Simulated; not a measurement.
Results of a calculation; reference values are marked as such.
Species: Ra31+. Configuration: [Kr] 4d10 4f11. Level of theory: scalar-relativistic Kohn-Sham, LDA (Slater exchange, VWN5 correlation), spin-polarised, spherical densities, finite nucleus; open shells are filled with parallel spins first (spin-orbit coupling, left out, can overturn this in heavy ions); Fermi nuclear charge, rms radius 5.7211 fm (a radial shooting solver on a logarithmic mesh with Libxc functionals).

Radial electron density D(r) = 4 pi r^2 rho(r):

r (bohr),D(r) (e/bohr),spin D(r)
0.001046,18.55,-0.000146
0.001179,21.78,-0.000171
0.001329,25.50,-0.000199
0.001511,30.06,-0.000234
0.001703,34.92,-0.000270
0.001921,40.39,-0.000310
0.002165,46.48,-0.000354
0.002442,53.18,-0.000402
0.002753,60.47,-0.000453
0.003129,68.81,-0.000511
0.003528,77.02,-0.000566
0.003977,85.45,-0.000622
0.004485,93.85,-0.000677
0.005056,101.9,-0.000730
0.005747,109.8,-0.000784
0.006479,116.1,-0.000833
0.007306,121.0,-0.000885
0.008237,124.1,-0.000946
0.009287,125.2,-0.00103
0.01056,124.2,-0.00115
0.0119,121.6,-0.00133
0.01342,117.8,-0.00159
0.01513,113.9,-0.00198
0.01706,111.0,-0.00250
0.01939,110.4,-0.00322
0.02186,113.5,-0.00403
0.02465,120.5,-0.00489
0.02779,131.1,-0.00563
0.03133,143.9,-0.00601
0.03533,156.5,-0.00558
0.04015,166.5,-0.00347
0.04527,169.9,0.00129
0.05104,166.3,0.0109
0.05755,156.9,0.0294
0.06489,145.2,0.0640
0.07375,135.7,0.134
0.08315,133.9,0.253
0.09375,140.0,0.459
0.1057,150.7,0.798
0.1192,159.1,1.32
0.1355,158.0,2.15
0.1527,144.7,3.22
0.1722,123.6,4.54
0.1942,103.3,6.02
0.2189,92.08,7.50
0.2488,92.81,8.79
0.2805,99.94,9.44
0.3163,104.1,9.35
0.3566,98.35,8.48
0.4021,81.91,7.01
0.4533,59.39,5.23
0.5152,35.88,3.38
0.5809,19.08,1.96
0.655,8.616,0.989
0.7385,3.265,0.422
0.8327,1.023,0.149
0.9464,0.2356,0.0389
1.067,0.04678,0.00853
1.203,0.007152,0.00142

D(r) has 4 maxima, at r = 0.00936, 0.0453, 0.126, 0.316 bohr, and minima at 0.0186, 0.0805, 0.232 bohr, inside which lie 1.86, 10.96, 30.45 electrons.

Run time: the calculation behind this took 0.21 s of wall time on one thread (processor not recorded).
